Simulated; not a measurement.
Results of a calculation; reference values are marked as such.
Ti I, configuration [Ne] 3s2 3p5.75 3d2 4s2 5s0.25 (fractional occupations, a model configuration). Code: a radial shooting solver on a logarithmic mesh with Libxc functionals. Model: scalar-relativistic Kohn-Sham, PBEsol, spin-polarised, spherical densities, finite nucleus; open shells are filled with parallel spins first; Fermi nuclear charge, rms radius 3.5921 fm.

Unscreened Slater integrals over Kohn-Sham orbitals (hartree). They are taken over the spin-up orbitals.

F0(5s,5s): 0.076561
F0(5s,4s): 0.097114
G0(5s,4s): 0.0030289
F0(5s,3d): 0.10022
G2(5s,3d): 0.0020829
F0(5s,3p): 0.10088
G1(5s,3p): 0.0011244
F0(4s,4s): 0.27404
F0(4s,3d): 0.34037
G2(4s,3d): 0.053826
F0(4s,3p): 0.35314
G1(4s,3p): 0.021925
F0(3d,3d): 0.63005
F2(3d,3d): 0.28499
F4(3d,3d): 0.17611
F0(3d,3p): 0.71687
F2(3d,3p): 0.33176
G1(3d,3p): 0.41308
G3(3d,3p): 0.24744
F0(3p,3p): 0.83739
F2(3p,3p): 0.41966

Derived for the open shells (J is the average intra-shell exchange parameter used in DFT+U). 3p: J = F2/5 = 0.08393 hartree. 3d: Racah B = F2/49 - 5 F4/441 = 0.003819 hartree, C = 35 F4/441 = 0.01398 hartree, C/B = 3.66, F4/F2 = 0.618, J = (F2 + F4)/14 = 0.03294 hartree.

The calculation behind this took 0.26 s of wall time on one thread (processor not recorded).
